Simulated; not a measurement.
Vertical singlet–triplet gap (eV) of eight compounds of closed-shell metals: PBE beside CAM-B3LYP, computed with an electronic-structure code for isolated molecules in the bases named; differences from unrounded values. The eight are the first of their class met in an unordered collection, after screening for sound electronic states; none was chosen by its value. Functionals give these values as differences of separate SCF runs (ΔSCF), EOM-CCSD as a root; each molecule has one DFT geometry for both levels.

| molecule | basis | CAM-B3LYP | PBE | difference |
|---|---|---|---|---|
| CH5AlS2, SMILES [CH3][Al]([SH])[SH] | def2-SVPD | 5.65 | 4.91 | -0.74 |
| AlClH₂OSe, SMILES [OH][Al]([Cl])[SeH] | def2-SVPD | 5.27 | 4.87 | -0.40 |
| Ga(F)2(OH)(SH2) (F₂GaH₃OS), SMILES S.[F][Ga]([OH])[F] (of its parts, which are bonded in the computed structure), neutral, multiplicity 1 | def2-SVPD | 6.62 | 5.82 | -0.80 |
| Al(OH)(SiH3)2 (AlH7OSi2), SMILES [OH][Al]([SiH3])[SiH3] | def2-SVPD | 3.61 | 3.11 | -0.50 |
| Ga(H)2(Me)(OH2) (CH7GaO), SMILES O.[CH3][GaH2] (of its parts, which are bonded in the computed structure), neutral, multiplicity 1 | def2-SVPD | 5.93 | 5.23 | -0.70 |
| CH7GaN2, SMILES [NH2][Ga]([NH2])[CH3] | def2-SVPD | 5.40 | 4.62 | -0.78 |
| CH₂F₃Ga, SMILES F[C](F)([GaH2])F | def2-SVPD | 4.95 | 4.30 | -0.65 |
| CH7GaP2, SMILES [CH3][Ga]([PH2])[PH2] | def2-SVPD | 4.06 | 3.65 | -0.41 |

PBE lies below CAM-B3LYP in 8 and above it in 0 of the eight; the mean signed difference is -0.62 and the largest -0.80 eV.
